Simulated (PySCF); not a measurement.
Computed properties of Ga2(mu-F)2(H)4 (F₂Ga₂H₄), SMILES [F][GaH2].[GaH2][F] (of the two monomers; the molecule is their bridged dimer), neutral, multiplicity 1

Ga2(mu-F)2(H)4 (F2Ga2H4), SMILES [GaH2][F].[GaH2][F] (of the two monomers; the molecule is their bridged dimer), neutral, multiplicity 1. Coordinates come from a B3LYP-D3(BJ)/def2-SVP optimisation. The isomer is the one that the SMILES or the coordinates give; other isomers of the formula were not compared. Other conformers were not sampled. All values are computed for the isolated molecule unless a solvent is named; none is compared with measurement here.

**Structure.** The optimised structure has D2h symmetry. All 18 harmonic modes at B3LYP-D3(BJ)/def2-SVP (PySCF) are real, so it is a minimum.

**Vibrations.** The strongest infrared lines (harmonic, unscaled, degenerate partners summed) lie at 2029 cm⁻¹ (401 km/mol, H 98 %), 456 cm⁻¹ (340 km/mol, F 76 %, Ga 23 %), 696 cm⁻¹ (243 km/mol, H 95 %). The softest mode is at 87 cm⁻¹ and the zero-point energy is 21.1 kcal/mol.

**Electronic structure.** M06-2X/def2-TZVP (PySCF) places the frontier levels at -10.00 and -0.22 eV, a gap of 9.78 eV, and gives a dipole moment of 0.00 D and a mean polarisability of 52.9 bohr³.

**Excitations.** TDDFT-B3LYP/def2-SVPD (PySCF) has S1 at 6.47 eV (192 nm, f = 0.000, dark); the most intense of the 10 singlets computed lies at 7.99 eV (f = 0.36). T1 (TDA) is at 6.14 eV. No vertical singlet excitation falls in the visible range (under 3.1 eV).

**NMR.** GIAO shifts at PBE0/pcSseg-1 (PySCF) (non-relativistic, atoms alike by connectivity averaged): ¹H at 5.4 ppm against TMS; ¹⁹F at -190.9 ppm against CFCl3.
